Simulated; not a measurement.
Species: Si III. Configuration: [Ne] 3s2 (the NIST ground configuration). Calculated with a radial shooting solver on a logarithmic mesh with Libxc functionals: non-relativistic Kohn-Sham, PBE, spin-polarised, spherical densities, point nucleus.

Unscreened Slater integrals over Kohn-Sham orbitals (hartree). They are taken over the spin-up orbitals. Empty in this configuration: 3p.

integral      value
F0(3s,3s)   0.46056
F0(3s,2p)   0.60960
G1(3s,2p)  0.044901
F0(3s,2s)   0.60568
G0(3s,2s)  0.035653
F0(3s,1s)   0.66430
G0(3s,1s)  0.017248
F0(3s,3p)   0.42907
G1(3s,3p)   0.28536
F0(2p,2p)    1.7151
F2(2p,2p)   0.78674
F0(2p,2s)    1.6419
G1(2p,2s)   0.97962
F0(2p,1s)    2.4192
G1(2p,1s)   0.32704
F0(2p,3p)   0.54642
F2(2p,3p)  0.089573
G0(2p,3p)  0.037322
G2(2p,3p)  0.036289
F0(2s,2s)    1.5946
F0(2s,1s)    2.2557
G0(2s,1s)   0.18071
F0(2s,3p)   0.54156
G1(2s,3p)  0.029100
F0(1s,1s)    8.4288
F0(1s,3p)   0.59554
G1(1s,3p)  0.025764
F0(3p,3p)   0.40363
F2(3p,3p)   0.20722

Time and hardware: the calculation behind this took 0.14 s of wall time on one thread of Arm Neoverse N1. The host was shared with other jobs, which can slow a run.
